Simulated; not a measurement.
Reaction (ligand exchange at the Si–C bond): `C#C[SiH2][CH](F)[AlH2]` + `BO` → `BO[SiH2]C#C` + `F[CH2][AlH2]`

Isolated molecules relaxed with PBE0-D4/def2-TZVP; ΔE leaves out vibrations. CCSD(T)/CBS adds triple-zeta CCSD(T) − MP2 to the extrapolated MP2 energy (def2 sets, frozen cores). This one scheme is used for every species. Each species was taken in one conformer, which may not be the lowest.

```
                 species  SCS-MP2/def2-TZVPP energy (Eh)
`C#C[SiH2][CH](F)[AlH2]`                      -748.33212
                    `BO`                      -101.72534
           `BO[SiH2]C#C`                      -467.99399
          `F[CH2][AlH2]`                      -382.09419
```

Problem. Work out ΔE.

Solution. ΔE = (-467.99399) + (-382.09419) − (-748.33212) − (-101.72534) = -0.03072 Eh = -80.7 kJ/mol. CCSD(T)/CBS gives -70.5 kJ/mol.

Largest T1 diagnostic among the species: 0.014.

From PBE to PBE0 (25 % exact exchange), in def2-TZVPP and without D4, ΔE moves by −6.4 kJ/mol. The D4 term adds +12.0 kJ/mol with B3LYP and +6.4 kJ/mol with PBE0; it sums over pairs of atoms, weighted by their polarisabilities, and B3LYP, whose exchange is more repulsive, gets the larger term. In def2-TZVPP, CCSD(T) changes the Hartree–Fock value by +45.6 kJ/mol (the triples alone add +8.0 kJ/mol) and MP2 changes it by +44.4 kJ/mol.

B3LYP here is the variant with VWN-RPA as its local correlation; programs differ in this.

Wall times of runs on species here (5 to 12 atoms): PBE0-D4/def2-TZVPP single point (4 runs), 0.65 to 4.4 s each; CCSD(T)/def2-TZVPP single point (4 runs), 2.5 s to 5 min each. They ran on 2 to 4 threads of Arm Neoverse V1 or Intel Xeon Platinum 8488C (where recorded). Some hosts were shared, so the times are rough. The program was a development build.
